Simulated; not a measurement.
Start from `C=C[SiH](O)S[SiH2]O` and change one atom or group to get `C=C[SiH](O)O`.

PBE0-D4/def2-TZVP geometries, multiplicity 1. Each molecule was computed in one conformer, which needn't be the lowest.

| property | `C=C[SiH](O)S[SiH2]O` |
| --- | --- |
| LUMO energy (B3LYP/def2-TZVPP) / eV | -0.90 |
| LUMO energy (ωB97M-V/def2-TZVPP) / eV | 1.35 |
| HOMO–LUMO gap (PBE/def2-TZVPP) / eV | 4.73 |
| HOMO–LUMO gap (ωB97M-V/def2-TZVPP) / eV | 11.18 |
| LUMO energy (PBE0/def2-TZVPP) / eV | -0.70 |
| size of the dipole moment (B3LYP/def2-TZVPP) / D | 0.98 |

Question: Give the same properties after the change, and the shifts. (Best estimate.)

Answer: Computed: 
```tsv
property	`C=C[SiH](O)O`	shift
LUMO energy (B3LYP/def2-TZVPP) / eV	-0.79	0.11
LUMO energy (ωB97M-V/def2-TZVPP) / eV	1.46	0.11
HOMO–LUMO gap (PBE/def2-TZVPP) / eV	5.32	0.59
HOMO–LUMO gap (ωB97M-V/def2-TZVPP) / eV	11.76	0.58
LUMO energy (PBE0/def2-TZVPP) / eV	-0.57	0.13
size of the dipole moment (B3LYP/def2-TZVPP) / D	0.95	-0.03
```

With PBE0 the HOMO falls by 0.40 eV and the LUMO rises by 0.13 eV, so the gap widens by about 0.53 eV. PBE moves the HOMO by -0.45 eV and ωB97M-V by -0.49 eV. Dipoles are sizes alone; their direction can turn.

B3LYP here is the variant with VWN-RPA as its local correlation; programs differ in this.

Positive LUMOs are unbound, so they and the gaps depend on the basis.

Wall times of runs on species here (11 to 15 atoms): PBE0-D4/def2-TZVPP single point (2 runs), 2.5 to 7 s each on 2 to 4 threads, plus one NVIDIA H100 GPU for one of the runs; PBE0-D4/def2-TZVP vibrational analysis, 2.1 min on 4 threads. They ran on AMD EPYC 7R13 or Arm Neoverse V2. The hosts and some GPUs were shared, so the times are rough. The program was a development build.
